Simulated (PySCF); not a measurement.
Input for PySCF:
```python
from pyscf import gto, scf

mol = gto.Mole()
mol.atom = '''
    Se   -0.171048    0.207352    0.487115
    Cl   -1.497105   -1.145492   -0.461723
    Cl    0.200067    1.623498   -1.044456
    Cl    1.639134   -0.892711    0.531949
'''
mol.basis = 'def2-svp'
mol.charge = 2
mol.spin = 3
mol.verbose = 4
mol.build()

mf = scf.ROHF(mol)
mf.kernel()
```

What does this run give for the number of basis functions, <S^2>, nuclear repulsion energy, total energy, Mulliken (on the basis functions themselves) charges in atom order?


```yaml
number_of_basis_functions: 86
"<S^2>": 3.750
nuclear_repulsion_energy: 572.1384 Eh
total_energy: -3776.4092 Eh
Mulliken (on the basis functions themselves) charges in atom order: Se1 0.99, Cl2 0.34, Cl3 0.34, Cl4 0.34
```

These values belong to the state on which the SCF converged, which isn't shown to be the lowest.
